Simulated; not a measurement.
Values are calculated unless marked as measured or tabulated.
All-electron atom: Ts in [Rn] 5f14 6d10 7s2 7p3 6f2 (a chosen configuration; the ground configuration is not known).

Code: a radial shooting solver on a logarithmic mesh with Libxc functionals. Model: Dirac Kohn-Sham, LDA (Slater exchange, Perdew-Wang correlation), spin-unpolarised, spherical densities, finite nucleus; open shells fill j = l - 1/2 first; Fermi nuclear charge, rms radius 6.13 fm (estimated from 0.836 A^(1/3) + 0.57 fm).

Energy parts (eV):
| part | energy |
|---|---|
| total | -1455804.50 |
| kinetic | 2196146.20 |
| electron-nucleus | -4139917.89 |
| Hartree | 508219.21 |
| exchange-correlation | -20252.02 |

Orbitals (lengths in bohr, moments of r in powers of bohr; <r^-3> diverges for s and p1/2; r(max) is where P^2 peaks):
| orbital | occ. | eigenvalue (eV) | <r^4> | r(max) | <r^-3> | small-component weight |
|---|---|---|---|---|---|---|
| 1s1/2 | 2 | -216054.6 | 4.676e-08 | 0.004641 | - | 2.31e-01 |
| 2s1/2 | 2 | -44918.14 | 5.399e-06 | 0.03166 | - | 5.77e-02 |
| 2p1/2 | 2 | -44022.04 | 2.689e-06 | 0.01978 | - | 5.89e-02 |
| 2p3/2 | 4 | -30011.98 | 9.596e-06 | 0.03281 | 88040 | 4.26e-02 |
| 3s1/2 | 2 | -12177.92 | 0.0001976 | 0.09204 | - | 2.03e-02 |
| 3p1/2 | 2 | -11688.01 | 0.0001554 | 0.08296 | - | 2.06e-02 |
| 3p3/2 | 4 | -8273.867 | 0.0003870 | 0.1080 | 24470 | 1.57e-02 |
| 3d3/2 | 4 | -7453.656 | 0.0002302 | 0.08126 | 4450 | 1.56e-02 |
| 3d5/2 | 6 | -6906.028 | 0.0002868 | 0.08721 | 2836 | 1.47e-02 |
| 4s1/2 | 2 | -3572.051 | 0.003693 | 0.2043 | - | 8.02e-03 |
| 4p1/2 | 2 | -3320.278 | 0.003481 | 0.1979 | - | 8.00e-03 |
| 4p3/2 | 4 | -2332.668 | 0.007571 | 0.2434 | 7323 | 6.12e-03 |
| 4d3/2 | 4 | -1929.657 | 0.007040 | 0.2293 | 1315 | 5.89e-03 |
| 4d5/2 | 6 | -1778.706 | 0.008407 | 0.2406 | 804.7 | 5.53e-03 |
| 4f5/2 | 6 | -1251.434 | 0.006622 | 0.1951 | 222.2 | 5.17e-03 |
| 4f7/2 | 8 | -1206.358 | 0.007187 | 0.1999 | 199.2 | 5.02e-03 |
| 5s1/2 | 2 | -983.7836 | 0.05155 | 0.4046 | - | 3.14e-03 |
| 5p1/2 | 2 | -866.5313 | 0.05480 | 0.4059 | - | 3.04e-03 |
| 5p3/2 | 4 | -573.1260 | 0.1169 | 0.4897 | 2171 | 2.27e-03 |
| 5d3/2 | 4 | -399.5703 | 0.1477 | 0.5022 | 358.1 | 2.02e-03 |
| 5d5/2 | 6 | -359.5449 | 0.1772 | 0.5248 | 214.2 | 1.87e-03 |
| 5f5/2 | 6 | -151.6613 | 0.3150 | 0.5517 | 46.62 | 1.45e-03 |
| 5f7/2 | 8 | -142.4945 | 0.3460 | 0.5634 | 41.12 | 1.39e-03 |
| 6s1/2 | 2 | -212.4884 | 0.7931 | 0.7866 | - | 1.01e-03 |
| 6p1/2 | 2 | -166.9154 | 0.9898 | 0.8163 | - | 9.15e-04 |
| 6p3/2 | 4 | -98.2383 | 2.417 | 1.002 | 480.9 | 6.10e-04 |
| 6d3/2 | 4 | -43.3001 | 5.705 | 1.148 | 58.40 | 4.15e-04 |
| 6d5/2 | 6 | -36.9787 | 7.433 | 1.213 | 33.16 | 3.66e-04 |
| 6f5/2 | 2 | -0.5488 | 22170 | 8.436 | 0.07256 | 6.62e-06 |
| 6f7/2 | 0 | -0.5369 | 23470 | 8.614 | 0.05443 | 5.84e-06 |
| 7s1/2 | 2 | -32.8736 | 21.44 | 1.680 | - | 2.10e-04 |
| 7p1/2 | 2 | -21.1035 | 38.50 | 1.871 | - | 1.57e-04 |
| 7p3/2 | 1 | -12.1172 | 118.4 | 2.446 | 57.53 | 8.76e-05 |
| 7d3/2 | 0 | -3.2956 | 1113 | 3.771 | 3.077 | 2.90e-05 |
| 7d5/2 | 0 | -2.9663 | 1472 | 4.066 | 1.725 | 2.52e-05 |

The highest occupied level is 6f5/2 at -0.549 eV. The configuration is held as typed, so some empty levels lie below it. Summed over all electrons, <r^2> = 291.7 bohr^2, which gives a Langevin (diamagnetic) susceptibility term of -231 x 10^-6 cm^3/mol. The density falls to 0.001 e/bohr^3 at r = 4.38 bohr. The electron density at the nucleus is 5.524e+07 e/bohr^3.

The calculation behind this needed 0.24 s of wall time on one thread (processor not recorded).
